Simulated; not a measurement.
Reactions of `C[NH][Ge]([F])([F])[F]`.

Computed with an electronic-structure code on PBE0-D4/def2-TZVP structures; ΔE is electronic, products minus reactants. CBS: MP2 limit from def2 TZ/QZ plus the TZ coupled-cluster correction, frozen cores. This one scheme is used for every species, atoms too. DFT in def2-TZVPP. No spin–orbit coupling; open shells (•) take unrestricted orbitals. Spin–orbit coupling would lower the free atoms: a little for F. def2 core potentials past Kr. For Br, Ge, In, Se, Te outer-core shells are correlated without core-valence functions, so the limit isn't a true one: a few kJ/mol of doubt a bond, and 10 to 20 or more in all where bonds break to atoms. Scalar relativity is left out up to krypton. One conformer a species, not always the lowest.

```json
{"reaction": "`C[NH][Ge]([F])([F])[F]` + `[SiH3][SiH2][TeH]` → `C[Te][SiH2][SiH3]` + `[NH2][Ge]([F])([F])[F]`", "PBE0-D4 (eV)": "-0.46", "B2PLYP (eV)": "-0.46", "ωB97X-V (eV)": "-0.42", "r2SCAN-D4 (eV)": "-0.48"}
{"reaction": "`C[NH][Ge]([F])([F])[F]` + `[OH][In]([F])[Br]` → `C[O][In]([F])[Br]` + `[NH2][Ge]([F])([F])[F]`", "PBE0-D4 (eV)": "0.23", "B2PLYP (eV)": "0.20", "ωB97X-V (eV)": "0.21", "r2SCAN-D4 (eV)": "0.19"}
{"reaction": "`C[NH][Ge]([F])([F])[F]` + H–F → `[F][Ge]([F])([F])[F]` + CH₃NH₂", "PBE0-D4 (eV)": "-0.20", "B2PLYP (eV)": "-0.29", "ωB97X-V (eV)": "-0.26", "r2SCAN-D4 (eV)": "-0.29"}
{"reaction": "`C[NH][Ge]([F])([F])[F]` → `[CH2]` (triplet) + `[NH2][Ge]([F])([F])[F]`", "PBE0-D4 (eV)": "4.08", "B2PLYP (eV)": "4.01", "ωB97X-V (eV)": "4.23", "r2SCAN-D4 (eV)": "3.86"}
{"reaction": "`C[NH][Ge]([F])([F])[F]` + `C[O][GeH]([F])[SeH]` → `[F][Ge]([F])([F])[SeH]` + `C[NH][GeH]([F])[O]C`", "PBE0-D4 (eV)": "0.09", "B2PLYP (eV)": "0.08", "ωB97X-V (eV)": "0.08", "r2SCAN-D4 (eV)": "0.08"}
{"reaction": "`C[NH][Ge]([F])([F])[F]` + CH₃OH → `C[O][Ge]([F])([F])[F]` + CH₃NH₂", "PBE0-D4 (eV)": "-0.07", "B2PLYP (eV)": "-0.13", "ωB97X-V (eV)": "-0.11", "r2SCAN-D4 (eV)": "-0.13"}
{"reaction": "`C[NH][Ge]([F])([F])[F]` → F• + `C[NH][Ge]([F])[F]`•", "PBE0-D4 (eV)": "5.38", "B2PLYP (eV)": "5.49", "ωB97X-V (eV)": "5.63", "r2SCAN-D4 (eV)": "5.40"}
{"reaction": "`C[NH][Ge]([F])([F])[F]` + H₂S → `[F][Ge]([F])([F])[SH]` + CH₃NH₂", "PBE0-D4 (eV)": "-0.26", "B2PLYP (eV)": "-0.21", "ωB97X-V (eV)": "-0.19", "r2SCAN-D4 (eV)": "-0.25"}
{"reaction": "`C[NH][Ge]([F])([F])[F]` + H₂ → `C[NH][GeH]([F])[F]` + H–F", "PBE0-D4 (eV)": "0.39", "B2PLYP (eV)": "0.47", "ωB97X-V (eV)": "0.48", "r2SCAN-D4 (eV)": "0.53"}
{"reaction": "`C[NH][Ge]([F])([F])[F]` + `N=C=O` → `O=C=[N][Ge]([F])([F])[F]` + CH₃NH₂", "PBE0-D4 (eV)": "-0.10", "B2PLYP (eV)": "-0.12", "ωB97X-V (eV)": "-0.11", "r2SCAN-D4 (eV)": "-0.10"}
```

Q: Give the CCSD(T)/CBS values in the same order. (Best estimate.)

A: Computed: -0.51, 0.23, -0.14, 4.10, 0.09, -0.08, 5.77, -0.17, 0.40, -0.09 eV.

Largest T1 diagnostic: 0.018, for `N=C=O`.

Wall-clock times of runs on species here (2 to 14 atoms): PBE0-D4/def2-TZVPP single point (22 runs), 0.05 to 24 s each on 2 to 4 threads, plus one NVIDIA H100 GPU for one of the runs; wB97X-V/def2-TZVPP single point (22 runs), 0.15 to 33 s each on 2 to 4 threads, plus one NVIDIA H100 GPU for one of the runs; PBE0-D4/def2-TZVP relaxation (22 runs), 0.15 s to 2.1 min each on 2 to 4 threads, plus one NVIDIA H100 GPU for 3 of the runs; PBE0-D4/def2-TZVP vibrational analysis (18 runs), 0.15 s to 9.2 min each on 2 to 4 threads. They ran on various AMD EPYC, Arm Neoverse and Intel Xeon processors (where recorded). Some hosts and some GPUs were shared with other jobs. The program was a development build.
